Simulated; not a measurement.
B(F)3(OMe2) (C2H6BF3O), SMILES COC.FB(F)F (of its parts, which are bonded in the computed structure), neutral, multiplicity 1.

Coordinates come from a PBE-D3(BJ)/def2-SVP optimisation. The isomer is the one that the SMILES or the coordinates give; other isomers of the formula were not compared.

Two levels are set side by side: PBE/def2-SVPD and PBE0/def2-SVPD. Energy differences of separate SCF runs at the same geometry; the states with an electron removed or added have multiplicity 2 and 2. Differences are taken from unrounded values.

```csv
quantity,PBE
vertical ionisation energy (eV),11.27
vertical singlet–triplet gap (eV),7.67
```

Question: These are the PBE values. What does PBE0 give? (An estimate is asked for; the answer gives what the named calculation found.)

Answer: 
```
quantity                            PBE0  PBE minus PBE0
---------------------------------  -----  --------------
vertical ionisation energy (eV)    11.83           -0.56
vertical singlet–triplet gap (eV)   8.28           -0.61
```
